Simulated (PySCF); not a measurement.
C2H10Ga2O2, singlet, at a GFN2-xTB geometry (such geometries of metal compounds can be far from the true shape) (in this run its highest filled SCF level lies above zero, so its values depend strongly on the basis, on diffuse functions most of all); BLYP/STO-3G run with PySCF.

This input is right and runs as meant.

Here is a job for PySCF.
```python
from pyscf import gto, scf, dft

mol = gto.Mole()
mol.atom = '''
    Ga    1.46277704   -0.25689119   -0.02286225
    Ga   -1.46772919    0.28640224   -0.20417473
    O     0.21763087    1.25248104    0.03527047
    C     0.45917358    2.63707123    0.27971933
    H     1.34972456    2.74675217    0.90595294
    H     0.61718755    3.16656778   -0.66400551
    H    -0.40255524    3.07195260    0.79505032
    H     2.11469829   -0.48051900    1.35995838
    H     2.22821843   -0.29267559   -1.36260812
    O    -0.23089643   -1.22988886   -0.15459538
    C    -0.49277585   -2.63188593   -0.12324978
    H    -1.47069655   -2.80969659    0.33426539
    H    -0.49192127   -3.04031612   -1.13771159
    H     0.28025229   -3.13418361    0.46610250
    H    -2.31657865    0.34140993    1.08565313
    H    -2.03024358    0.49666626   -1.62596650
'''
mol.basis = 'sto-3g'
mol.verbose = 4
mol.build()

mf = dft.RKS(mol)
mf.xc = 'blyp'
mf.kernel()
```

It converges to -4033.92960 Eh.

Edit:
```diff
 mf.xc = 'blyp'
+mf.grids.level = 0
 mf.kernel()
```

Q: What does the program do after this edit?

A: grids.level = 0 is too coarse. The run ends without an error, but with the wrong result: -4033.98726 Eh against -4033.92960 Eh for the correct input (-36.19 kcal/mol). Signs: electrons on the grid 100.012 in place of 100.000.

Edit:
```diff
 mol.atom = '''
-    Ga    1.46277704   -0.25689119   -0.02286225
+Ga    1,46277704   -0.25689119   -0.02286225
```

Q: Predict the outcome of the edited job.

A: A coordinate of atom 1 has a decimal comma. The run doesn't converge: `SCF not converged.`.

Edit:
```diff
 mf = dft.RKS(mol)
-mf.xc = 'blyp'
+mf.xc = 'blyyp'
 mf.kernel()
```

Q: What happens when this is run?

A: The functional is misspelt as blyyp. The program stops before any SCF cycle: `KeyError: "LibXCFunctional: name 'BLYYP' not found."`.

Edit:
```diff
-    H     2.11469829   -0.48051900    1.35995838
```

Q: Predict the outcome of the edited job.

A: The line of atom 8 (H) was lost. The program stops before any SCF cycle: `RuntimeError: Electron number 99 and spin 0 are not consistent`.
